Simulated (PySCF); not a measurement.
# How the method moves the HOMO and LUMO of `Nc1ccccc1Br`

Species: C6H6BrN.
Z-matrix (Å and degrees, PBE0-D3(BJ)/def2-SVP geometry), rows numbered from 1:
```
N 
C   1  1.3687
C   2  1.4084  1  121.21
C   3  1.3882  2  121.57  1   177.85
C   4  1.3949  3  120.67  2     0.09
C   5  1.3922  4  118.98  3     0.13
C   6  1.3909  5  120.24  4    -0.10
Br  7  1.8950  2  118.95  1     2.49
H   1  1.0119  2  117.19  3   164.61
H   1  1.0096  2  117.50  3    19.58
H   3  1.0935  2  118.41  1    -1.78
H   4  1.0926  3  119.20  2  -179.94
H   5  1.0914  4  120.94  3  -179.99
H   6  1.0916  5  120.74  4   179.71
```

Basis pcSseg-1 throughout (PySCF), one geometry. Geometry: PBE0-D3(BJ)/def2-SVP; no solvent, vibrations or thermal averaging. The calculation is non-relativistic, for bromine too.

Task: How do the orbital energies, the gap and the dipole change with the method?

Result: 
```tsv
method	kind	HOMO (eV)	LUMO (eV)	gap (eV)	μ (D)	SCF cycles
B97-D	GGA	-5.00	-1.12	3.88	1.90	14
PBE	GGA	-5.04	-1.21	3.83	1.89	14
KT2	GGA	-5.08	-1.20	3.88	1.86	14
B97-2	global hybrid	-5.86	-0.41	5.44	1.90	12
PBE0	global hybrid	-6.09	-0.38	5.71	1.90	12
BHandHLYP	global hybrid	-6.93	0.65	7.58	1.88	12
CAM-B3LYP	range-separated hybrid	-7.24	0.74	7.98	1.85	13
wB97X-D	range-separated hybrid	-7.83	1.33	9.16	1.90	13
LC-wPBE	range-separated hybrid	-8.53	1.68	10.20	1.89	14
```

The HOMO spans 3.53 eV, from B97-D down to LC-wPBE, and the gap runs from 3.83 eV (PBE) to 10.20 eV (LC-wPBE). Over the methods B97-D (0 %), PBE (0 %), KT2 (0 %), B97-2 (21 %), PBE0 (25 %), BHandHLYP (50 %), a straight line through the gap against the share of exact exchange rises by 0.74 eV for each 10 % (correlation coefficient 1.000). The dipole ranges from 1.85 D (CAM-B3LYP) to 1.90 D (B97-2). This basis has no diffuse functions.

The vertical ΔSCF ionisation energy at CAM-B3LYP/def2-SVPD is 7.97 eV; −ε(HOMO) comes closest to it with wB97X-D (7.83 eV).

Cost: 10 timed runs behind this (inputs of 14 atoms) took 21 s to 2.4 min of wall time each (median 32 s), on one thread (processor not recorded). Among them: BHandHLYP/pcSseg-1 NMR shielding, 21 s; PBE0/pcSseg-1 NMR shielding, 23 s; B97-D/pcSseg-1 NMR shielding, 32 s; KT2/pcSseg-1 NMR shielding, 32 s; CAM-B3LYP/pcSseg-1 NMR shielding, 41 s; TDDFT CAM-B3LYP/def2-SVPD, 2.4 min. This isn't a like-for-like benchmark.
